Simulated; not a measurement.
Isoelectronic series with 6 electrons, all held in the configuration [He] 2s2 2p2, which need not be the ground one along the series. All-electron calculation, scalar-relativistic Kohn-Sham, r2SCAN, spin-polarised, spherical densities, finite nucleus; open shells are filled with parallel spins first (spin-orbit coupling, left out, can overturn this in heavy ions); meta-GGA in the generalised Kohn-Sham scheme; Fermi nuclear charge, rms radius of each element as measured or else 0.836 A^(1/3) + 0.57 fm. Program: a radial shooting solver on a logarithmic mesh with Libxc functionals. Total energies (hartree) and mean radii <r> (bohr) (* marks an orbital that is empty in some or all of the ions):

ion	E (hartree)	2p down*	2p up	2s down	2s up
C	-37.83398	1.894	1.727	1.625	1.551
Si8+	-252.16573	0.4560	0.4458	0.5088	0.5007
Ti16+	-661.41125	0.2621	0.2587	0.3010	0.2981
Zn24+	-1269.80867	0.1835	0.1819	0.2126	0.2112
Sr32+	-2083.93455	0.1408	0.1398	0.1635	0.1626
Pd40+	-3113.00277	0.1138	0.1132	0.1319	0.1314
Xe48+	-4369.40687	0.09519	0.09476	0.1098	0.1094
Sm56+	-5869.5095	0.08151	0.08119	0.09336	0.09309
Yb64+	-7634.8838	0.07100	0.07076	0.08052	0.08032
Pt72+	-9694.1966	0.06265	0.06246	0.07013	0.06998
Rn80+	-12085.5583	0.05583	0.05569	0.06146	0.06135
Pu88+	-14861.7191	0.05014	0.05003	0.05405	0.05396
No96+	-18098.5022	0.04531	0.04522	0.04753	0.04747
Ds104+	-21901.5870	0.04115	0.04108	0.04169	0.04164
Og112+	-26436.2819	0.03750	0.03745	0.03632	0.03630

Cost: 15 timed runs behind this needed 0.07 to 0.1 s of wall time each (median 0.08 s), on one thread (processor not recorded).
